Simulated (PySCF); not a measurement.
Ionisation energy of No⁹⁵⁺ by level of theory

No⁹⁵⁺ [He] 2s2 2p3 (4S) → No⁹⁶⁺ [He] 2s2 2p2 (3P), as a difference of total energies. Calculation: PySCF 2.14, in an uncontracted even-tempered set (17 s from 93 bohr⁻², ratio 2.2; 13 p from 120 bohr⁻², ratio 2.2; 5 d from 440 bohr⁻², ratio 2.4; 5 f from 660 bohr⁻², ratio 2.4; 4 g from 990 bohr⁻², ratio 2.4); scalar relativity by spin-free X2C-1e. Correlated levels: nothing frozen; virtual orbitals above 40 to 60 times the deepest correlated orbital energy dropped. The calculations carry no spin-orbit coupling.

```csv
method,ionisation energy (eV)
UHF,35182.5
LDA,35168.9
r2SCAN,35184.0
BLYP,35176.2
BP86,35176.7
MP2 (all electrons),35183.3
SCS-MP2 (all electrons),35182.8
```

Estimate what PBE gives.

35173.8 eV, closest to BLYP among the rows shown.

Estimate what PBE0 gives.

35176.3 eV, closest to BLYP among the rows shown.

Spin-orbit coupling is strong in these open shells (close to jj coupling). The scalar numbers leave it out and a first-order estimate fails, so it can dominate the gap to the real levels.

For this ion Breit and QED terms and the two-electron picture change, all absent here, outweigh the differences among the correlated methods.

For comparison: 33200 ± 400 eV (theoretical estimate listed by NIST; NIST Atomic Spectra Database, ionization energies).
